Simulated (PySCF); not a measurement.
H₃O, SMILES [OH3+], charge +1. Heavy atoms are numbered as in [OH3+:1]. Hydrogens are named by the atom that carries them.

Geometry optimised at PBE0-D3(BJ)/def2-TZVPD.

Method: PySCF with M06-2X/def2-TZVPD.

Mulliken values depend strongly on the basis, most of all with diffuse functions as here. Atomic charges (e), one atom of each kind:

```tsv
atom	Mulliken	IAO	meta-Löwdin
O1 (OH3)	-0.50	-0.44	(withheld)
H on O1	0.50	0.48	(withheld)
```

Problem. What belongs in the gaps? (Estimate from the structure and the level; the computed values follow.)

Solution. 
- O1 (OH3), meta-Löwdin: -0.37
- H on O1, meta-Löwdin: 0.46
